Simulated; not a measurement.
Bk, 97 electrons, occupied as [Rn] 5f9 7s2.

All-electron calculation, scalar-relativistic Kohn-Sham, exchange-only PBE, spin-unpolarised, spherical densities, finite nucleus; Fermi nuclear charge, rms radius 5.82 fm (estimated from 0.836 A^(1/3) + 0.57 fm). Program: a radial shooting solver on a logarithmic mesh with Libxc functionals.

Energy parts (hartree):
| part | energy |
|---|---|
| total | -32041.9914 |
| kinetic | 38540.3499 |
| electron-nucleus | -81906.9595 |
| Hartree | 11838.2252 |
| exchange | -513.6071 |

Orbitals (lengths in bohr, moments of r in powers of bohr; <r^-3> diverges for s and p1/2; r(max) is where P^2 peaks):
orbital  occ.  eigenvalue (hartree)    r(max)  <r^-3>
1s          2             -4853.082  0.007360       -
2s          2             -926.3272   0.04444       -
2p          6             -754.8427   0.03857   59690
3s          2             -237.7836    0.1262       -
3p          6             -190.7560    0.1303   14790
3d         10             -153.1385    0.1068    1561
4s          2             -62.36876    0.2803       -
4p          6             -47.03520    0.3021    3998
4d         10             -32.72139    0.3047   389.0
4f         14             -17.97060    0.2619   88.88
5s          2             -14.10195    0.5743       -
5p          6              -9.23708    0.6407    1004
5d         10              -4.42364    0.7173   81.21
6s          2              -1.95778     1.212       -
6p          6              -0.83744     1.471   148.0
7s          2              -0.12310     3.353       -
5f          9              -0.09536    0.8970   8.723
6d          0              -0.01218     2.517   2.132

The highest occupied level is 5f at -2.595 eV. The density falls to 0.001 e/bohr^3 at r = 5.14 bohr. Summed over all electrons, <r^2> = 95.59 bohr^2, which gives a Langevin (diamagnetic) susceptibility term of -75.7 x 10^-6 cm^3/mol.

The calculation behind this took 0.25 s (wall time) on one thread (processor not recorded).
